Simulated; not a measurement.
Results of a calculation; reference values are marked as such.
Question: The rutherfordium ion Rf7+ is in [Hg] 5f14 6p3. Level of theory: non-relativistic Kohn-Sham, PBE, spin-polarised, spherical densities, point nucleus (a radial shooting solver on a logarithmic mesh with Libxc functionals). Open shells are filled with parallel spins first. One electron is removed from 5f, 5d, 6p, 6s in turn, with full relaxation. Which removal costs least, and what does each cost?

Answer: 6p 119.02 eV; 5f 126.51 eV; 6s 137.01 eV; 5d 273.63 eV. The 6p electron leaves first.

Run times: 5 timed runs behind this needed 0.22 to 0.23 s of wall time each (median 0.22 s), on one thread (processor not recorded).
